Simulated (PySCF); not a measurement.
C$_{2}$H$_{5}$O (SMILES [CH2]OC), doublet, geometry from GFN2-xTB.

PySCF was given this input:
```python
from pyscf import gto, scf, cc

mol = gto.M(
    atom='''
C     0.031253    1.181916   -0.338547
O     0.244578    0.109335    0.472470
C    -0.155948   -1.132882   -0.040575
H     0.251414    2.121788    0.125724
H    -0.688309    1.107007   -1.134827
H     0.026173   -1.870495    0.739352
H    -1.220492   -1.130349   -0.301951
H     0.422761   -1.396837   -0.933325
''',
    basis='sto-3g',
    charge=0,
    spin=1,
    verbose=4,
)

mf = scf.UHF(mol)
mf.kernel()

mycc = cc.CCSD(mf)
mycc.level_shift = 0.2
mycc.kernel()
et = mycc.ccsd_t()
print('E(CCSD(T)) = %.10f' % (mycc.e_tot + et))
mf.analyze()
```

What is the computed nuclear repulsion energy (CCSD(T)/STO-3G run with PySCF)?

77.5474 Eh

Estimate the total energy that CCSD(T)/STO-3G returns for this input.

-151.6671 Eh

Predict the SCF-reference dipole moment from CCSD(T)/STO-3G.

1.24 D

Estimate the MP2 correlation energy that CCSD(T)/STO-3G returns for this input.

-0.1265 Eh

What is the computed SCF-reference HOMO energy (CCSD(T)/STO-3G)?

-7.09 eV

These values belong to the state on which the SCF converged, which isn't shown to be the lowest.
